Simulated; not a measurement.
Consider the redistribution: `O[SiH2]O[SiH](Cl)Cl` + `C[SiH](F)N[SiH2]F` → `C[SiH](F)N[SiH](Cl)Cl` + `O[SiH2]O[SiH2]F`.

Computed with an electronic-structure code on PBE0-D4/def2-TZVP structures; ΔE is electronic, products minus reactants. CCSD(T)/CBS adds triple-zeta CCSD(T) − MP2 to the extrapolated MP2 energy (def2 sets, frozen cores). Functionals use def2-TZVPP. One conformer a species, not always the lowest.

(1) Is it downhill or uphill in electronic energy at CCSD(T)/CBS, and by how much? (An estimate is asked.)

(2) What do these levels give: PBE-D4, r2SCAN-D4, ωB97X-V, ωB97M-V, B2PLYP, PBE, PBE0, HF/def2-TZVPP, CCSD/def2-TZVPP, CCSD(T)/def2-TZVPP, HF/CBS(def2), MP2/CBS(def2)? (An estimate is asked.)

Largest T1 diagnostic among the species: 0.012.

Answers

(1) Computed: Uphill: ΔE = +0.8 kcal/mol.

(2) Computed: PBE-D4 1.1, r2SCAN-D4 1.1, ωB97X-V 1.0, ωB97M-V 1.0, B2PLYP 1.0, PBE 1.3, PBE0 1.1, HF/def2-TZVPP 0.7, CCSD/def2-TZVPP 0.7, CCSD(T)/def2-TZVPP 0.8, HF/CBS(def2) 0.7, MP2/CBS(def2) 0.6 kcal/mol.

Wall-clock times of runs on species here: PBE0-D4/def2-TZVP vibrational analysis (2 runs), 1.7 to 2 min each. They ran on 2 to 4 threads of AMD EPYC 7R13 or Arm Neoverse V1, plus one NVIDIA H100 GPU for one of the runs. Shared hosts and GPUs; development build.
